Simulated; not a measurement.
Relaxations of different proposals for one formula. Mg2H4. Multiplicity 1 throughout.

Level of theory: PBE-D3(BJ)/def2-TZVP, restricted as run.

|  | start | first stationary point | final structure | point group | ΔE (kcal/mol) |
|---|---|---|---|---|---|
| A | direct bond, ends eclipsed | saddle of order 1 or more | separated H2Mg + H2Mg (closest contact H···H 8.0 Å) | D2h | 32.1 |
| B | direct bond, ends staggered | saddle of order 2 (D2d; mode on H) | planar, 6 bonds (2 H with 2 neighbours, 2 Mg with 3 neighbours) | D2h | 0.0 |
| C | three ligands on one centre, atom Mg1 | minimum | planar, 6 bonds (2 H with 2 neighbours, 2 Mg with 3 neighbours) | D2h | 0.0 |
| D | two intended bridges, folded | minimum | network as at the start; planar, 6 bonds (2 H with 2 neighbours, 2 Mg with 3 neighbours) | D2h | 0.0 |
| E | two monomers face to face | saddle of order 2 (D2d; mode on H) | planar, 6 bonds (2 H with 2 neighbours, 2 Mg with 3 neighbours) | D2h | 0.0 |

A symmetric start tends to keep its symmetry and may stop on a saddle point; those of B and E were followed down their imaginary modes. A was not taken further: its two monomers drifted apart while keeping the D2h symmetry of the start. ΔE is the electronic energy of the final structure above the lowest one found. Bonds are judged by distance (1.2 times the sum of covalent radii, 1.32 for bridging hydrogen, 1.5 where pieces are held stiffly; atoms across a flat four-ring of two O, N, S or halogen bridges, and doubly bridged s-block atoms, are not joined). A few starts can't show that the lowest structure is among them.
